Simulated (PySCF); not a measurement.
ClH4NO2Si, SMILES N[Si](O)(O)Cl. Atoms are numbered in the order given.

```xyz
9

N      1.7910    -0.3024    -0.1578
Si     0.1232    -0.0224    -0.3382
O     -0.2384     1.3801    -1.1297
O     -0.6250    -1.2054    -1.2022
Cl    -0.6169     0.0646     1.5935
H      2.1325    -0.7294     0.6945
H      2.3552    -0.5537    -0.9617
H      0.1214     2.1860    -0.7476
H     -1.4774    -0.9682    -1.5809
```

Geometry: PBE0-D3(BJ)/def2-SVP. Other conformers were not sampled.

These are PBE/def2-TZVP in PySCF values and carry that method's errors.

ESP charges are fitted to the potential on shells at 1.4 to 2.0 van der Waals radii. Atomic charges (e):

```csv
atom,Mulliken,IAO,ESP fit,meta-Löwdin
N1,-0.56,___,-0.99,-0.74
Si2,0.62,___,0.78,1.31
O3,-0.46,-0.79,-0.62,-0.74
O4,-0.46,-0.78,-0.60,-0.73
Cl5,-0.25,___,-0.22,-0.32
H6,0.24,0.29,0.39,0.25
H7,0.24,0.28,0.43,0.25
H8,0.32,0.38,0.41,0.36
H9,0.32,0.38,0.42,0.36
```

Question: Some entries are withheld; supply them. (Estimate from the structure and the level; the computed values follow.)

Answer: 
- N1, IAO: -0.86
- Si2, IAO: 1.45
- Cl5, IAO: -0.34

Computed Mayer and Wiberg (Löwdin basis) orders of the bonds:
| bond | Mayer | Wiberg |
|---|---|---|
| N1–Si2 | 1.23 | 1.56 |
| Si2–O3 | 1.26 | 1.68 |
| Si2–O4 | 1.27 | 1.70 |
| Si2–Cl5 | 1.13 | 1.76 |
| N1–H6 | 0.91 | 0.94 |
| N1–H7 | 0.91 | 0.94 |
| O3–H8 | 0.88 | 1.01 |
| O4–H9 | 0.87 | 1.01 |
